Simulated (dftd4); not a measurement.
chlorotrifluoromethane (CClF3), singlet, geometry from GFN2-xTB.

Input for dftd4:
```
$ dftd4 mol.xyz --func revpbe --charge 0 --json dftd4.json --noedisp --property

# file mol.xyz
5

F     -0.86134566    -0.63254016    -1.02874238
C     -0.35035604    -0.00774362     0.01889747
F     -0.84407447     1.21875581     0.05006863
F     -0.74576507    -0.64039210     1.11088556
Cl     1.42134135     0.03141469    -0.07666418
```

### Question
Estimate the partial charges in atom order that D4 for revpbe in dftd4 4.2.0 returns for this input.

### Answer
F1 -0.13, C2 0.35, F3 -0.13, F4 -0.13, Cl5 0.02

### Question
Give the dispersion energy at the level D4 for revpbe.

### Answer
-7.52 kcal/mol
